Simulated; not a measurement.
Values are calculated unless marked as measured or tabulated.
Cm3+, 93 electrons, occupied as [Rn] 5f7. Level of theory: non-relativistic Kohn-Sham, TPSS, spin-polarised, spherical densities, point nucleus; open shells are filled with parallel spins first (spin-orbit coupling, left out, can overturn this in heavy ions); meta-GGA in the generalised Kohn-Sham scheme; relativity is left out, which matters for an element this heavy (a radial shooting solver on a logarithmic mesh with Libxc functionals).

Radial electron density D(r) = 4 pi r^2 rho(r):

```
   r/bohr * D(r) (the largest magnitude, 176, reaches the edge; | marks zero)
0.0008258 |*
 0.001119 |  *
 0.001517 |   *
 0.002056 |      *
 0.002786 |          *
 0.003776 |                *
 0.005117 |                        *
 0.006935 |                               *
 0.009399 |                                     *
  0.01274 |                                      *
  0.01726 |                                    *
   0.0234 |                                    *
  0.03171 |                                            *
  0.04297 |                                                      *
  0.05824 |                                                     *
   0.0783 |                                               *
   0.1061 |                                                    *
   0.1438 |                                                  *
   0.1949 |                                     *
   0.2642 |                                        *
    0.358 |                                *
   0.4852 |              *
   0.6576 |             *
   0.8912 |         *
    1.208 |    *
    1.637 |  *
    2.218 |*
    3.007 *
    4.075 *
    5.522 *
```

D(r) has 5 maxima, at r = 0.0119, 0.0485, 0.121, 0.284, 0.652 bohr, and minima at 0.0199, 0.0796, 0.209, 0.560 bohr, inside which lie 1.90, 11.38, 31.06, 62.27 electrons.

The calculation behind this needed 0.3 s (wall time) on one thread (processor not recorded).
